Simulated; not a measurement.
Gas-phase electronic energies from the program, PBE0-D4/def2-TZVP geometries. CCSD(T)/CBS adds triple-zeta CCSD(T) − MP2 to the extrapolated MP2 energy (def2 sets, frozen cores). This one scheme is used for every species. DFT in def2-TZVPP. Each species was taken in one conformer, which may not be the lowest. Close contacts that the SMILES don't draw, and that count in the energies: F···Al 2.07 Å in `C[CH]([AlH2])[SiH2]F`; O···Al 2.06 Å in `C[CH]([AlH2])OC=O`.

`C[CH]([AlH2])[SiH2]F` + `O=CO` → `C[CH]([AlH2])OC=O` + `F[SiH3]`  (substitution at a C–Si bond)

| level | ΔE (kJ/mol) |
| --- | --- |
| r2SCAN-D4 | 109.9 |
| ωB97M-V | 113.2 |
| PBE | 111.1 |
| PBE0 | 115.8 |
| MP2/def2-TZVPP | 112.4 |
| CCSD/def2-TZVPP | 105.1 |
| HF/def2-QZVPP | 89.4 |
| SCS-MP2/def2-QZVPP | 105.6 |

**Question.** What does CCSD(T)/CBS give? (Best estimate.)

**Answer.** Computed: +109.3 kJ/mol. The listed levels differ from it by 0.6, 3.9, 1.8, 6.5, 3.1, -4.2, -19.9, -3.7 kJ/mol.

Largest T1 diagnostic among the species: 0.016.

From PBE to PBE0 (25 % exact exchange), in def2-TZVPP and without D4, ΔE moves by +4.7 kJ/mol. The D4 term adds +3.4 kJ/mol with B3LYP and +1.6 kJ/mol with PBE0; it sums over pairs of atoms, weighted by their polarisabilities, and B3LYP, whose exchange is more repulsive, gets the larger term.

B3LYP here is the variant with VWN-RPA as its local correlation; programs differ in this.

CCSD(T)/CBS has its own doubt, a few kJ/mol and more with outer-core shells, so smaller differences from it don't rank the levels.

Wall-clock times of runs on species here (5 to 13 atoms): PBE0-D4/def2-TZVPP single point (4 runs), 0.55 to 3.2 s each on 2 to 4 threads; wB97M-V/def2-TZVPP single point (4 runs), 2.7 to 11 s each on 2 to 4 threads; MP2/def2-QZVPP single point (2 runs), 24 to 27 s each on 4 threads; CCSD(T)/def2-QZVPP single point (2 runs), 13 s to 8 min each on 2 threads. They ran on AMD EPYC or Intel Xeon Platinum 8488C (where recorded). Some hosts were shared with other jobs. The program was a development build.
